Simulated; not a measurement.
Trial structure: Al(Me)F (intended: SMILES [CH3][Al][F]), torsions set: F6-Al1-C2-H3 = 90 deg.

```xyz
6

Al     0.5021    -0.8873     0.9549
C      0.0176     0.5697    -0.3660
H     -0.5829     1.3689     0.0754
H     -0.5297     0.2001    -1.2391
H      0.9488     1.0201    -0.7267
F     -0.3560    -2.2713     1.3017
```
Charge 0, spin multiplicity 2.

Q: Describe the outcome of relaxing it with CAM-B3LYP/def2-TZVP, unrestricted.

A: After 18 energy evaluations the energy has fallen by 1.97 kcal/mol and the intended bonds are there. The end point (Cs): minimum. The set torsions now read 59°.

Final geometry:
```xyz
6

Al     0.6588    -0.9551     0.7849
C      0.0704     0.5231    -0.3637
H     -0.6531     1.1320     0.1833
H     -0.4322     0.1121    -1.2424
H      0.8909     1.1591    -0.6916
F     -0.5349    -1.9710     1.3298
```

At the end point <S²> = 0.75. Bonds are judged by distance (1.2 times the sum of covalent radii, 1.32 for bridging hydrogen, 1.5 where pieces are held stiffly; atoms across a flat four-ring of two O, N, S or halogen bridges, and doubly bridged s-block atoms, are not joined).
